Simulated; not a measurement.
Hg4+, configuration [Xe] 4f14 5d8 (the NIST ground configuration).

Method: scalar-relativistic Kohn-Sham, exchange-only B88, spin-polarised, spherical densities, finite nucleus; open shells are filled with parallel spins first (spin-orbit coupling, left out, can overturn this in heavy ions); Fermi nuclear charge, rms radius 5.4648 fm; computed with a radial shooting solver on a logarithmic mesh with Libxc functionals.

Energy parts (hartree):
total: -19610.6059
kinetic: 22005.8624
electron-nucleus: -48709.5702
Hartree: 7458.4883
exchange: -365.3864

Orbitals (lengths in bohr, moments of r in powers of bohr; <r^-3> diverges for s and p1/2; r(90%) holds 90 % of the orbital's charge):
1s down: occ. 1; eigenvalue (hartree) -3057.316; r(90%) 0.0304; <r^2> 0.0003809; <r> 0.01659
1s up: occ. 1; eigenvalue (hartree) -3057.316; r(90%) 0.0304; <r^2> 0.0003809; <r> 0.01659
2s up: occ. 1; eigenvalue (hartree) -543.4197; r(90%) 0.109; <r^2> 0.005797; <r> 0.06993
2s down: occ. 1; eigenvalue (hartree) -543.4129; r(90%) 0.109; <r^2> 0.005797; <r> 0.06993
2p up: occ. 3; eigenvalue (hartree) -469.0439; r(90%) 0.103; <r^-3> 26790; <r^2> 0.004897; <r> 0.06328
2p down: occ. 3; eigenvalue (hartree) -469.0384; r(90%) 0.103; <r^-3> 26790; <r^2> 0.004897; <r> 0.06328
3s up: occ. 1; eigenvalue (hartree) -130.3457; r(90%) 0.265; <r^2> 0.03735; <r> 0.1807
3s down: occ. 1; eigenvalue (hartree) -130.3430; r(90%) 0.265; <r^2> 0.03734; <r> 0.1807
3p up: occ. 3; eigenvalue (hartree) -108.8462; r(90%) 0.272; <r^-3> 6156; <r^2> 0.03848; <r> 0.1821
3p down: occ. 3; eigenvalue (hartree) -108.8432; r(90%) 0.272; <r^-3> 6156; <r^2> 0.03848; <r> 0.1821
3d up: occ. 5; eigenvalue (hartree) -86.17747; r(90%) 0.256; <r^-3> 759.3; <r^2> 0.03187; <r> 0.1650
3d down: occ. 5; eigenvalue (hartree) -86.17249; r(90%) 0.256; <r^-3> 759.3; <r^2> 0.03187; <r> 0.1650
4s up: occ. 1; eigenvalue (hartree) -30.07544; r(90%) 0.572; <r^2> 0.1799; <r> 0.3993
4s down: occ. 1; eigenvalue (hartree) -30.06856; r(90%) 0.572; <r^2> 0.1799; <r> 0.3993
4p up: occ. 3; eigenvalue (hartree) -23.02293; r(90%) 0.617; <r^-3> 1493; <r^2> 0.2057; <r> 0.4254
4p down: occ. 3; eigenvalue (hartree) -23.01642; r(90%) 0.617; <r^-3> 1493; <r^2> 0.2057; <r> 0.4254
4d up: occ. 5; eigenvalue (hartree) -14.64293; r(90%) 0.669; <r^-3> 161.6; <r^2> 0.2328; <r> 0.4489
4d down: occ. 5; eigenvalue (hartree) -14.63531; r(90%) 0.669; <r^-3> 161.6; <r^2> 0.2326; <r> 0.4488
5s up: occ. 1; eigenvalue (hartree) -6.16690; r(90%) 1.28; <r^2> 0.9038; <r> 0.8982
5s down: occ. 1; eigenvalue (hartree) -6.11972; r(90%) 1.28; <r^2> 0.8996; <r> 0.8961
4f up: occ. 7; eigenvalue (hartree) -5.35198; r(90%) 0.772; <r^-3> 31.73; <r^2> 0.2807; <r> 0.4824
4f down: occ. 7; eigenvalue (hartree) -5.34144; r(90%) 0.770; <r^-3> 31.79; <r^2> 0.2795; <r> 0.4816
5p up: occ. 3; eigenvalue (hartree) -4.25457; r(90%) 1.48; <r^-3> 265.5; <r^2> 1.189; <r> 1.027
5p down: occ. 3; eigenvalue (hartree) -4.19746; r(90%) 1.48; <r^-3> 268.0; <r^2> 1.185; <r> 1.025
5d up: occ. 5; eigenvalue (hartree) -2.08385; r(90%) 2.01; <r^-3> 18.57; <r^2> 2.066; <r> 1.342
5d down: occ. 3; eigenvalue (hartree) -2.02083; r(90%) 2.02; <r^-3> 18.58; <r^2> 2.084; <r> 1.346
6s up: occ. 0; eigenvalue (hartree) -1.66793; r(90%) 3.00; <r^2> 4.963; <r> 2.111
6s down: occ. 0; eigenvalue (hartree) -1.62720; r(90%) 3.03; <r^2> 5.072; <r> 2.134
6p up: occ. 0; eigenvalue (hartree) -1.24388; r(90%) 3.60; <r^-3> 41.56; <r^2> 7.126; <r> 2.528
6p down: occ. 0; eigenvalue (hartree) -1.21554; r(90%) 3.65; <r^-3> 39.60; <r^2> 7.324; <r> 2.564

The highest occupied level is 5d down at -54.990 eV. Spin moment in Bohr magnetons: 2. For comparison, the ionisation energy in NIST's Atomic Spectra Database is 61.2 eV (measured). In exact Kohn-Sham theory the highest level is minus the ionisation energy, but local and semilocal functionals leave it too shallow, through self-interaction and a potential that decays too fast; potentials with the right tail come closer. The electron density at the nucleus is 2.501e+06 e/bohr^3 (large components only).

Run on one thread of a shared host, so times are rough (Arm Neoverse N1): 0.36 s of CPU time, 0.36 s wall, 15 iterations on 2228 mesh points.
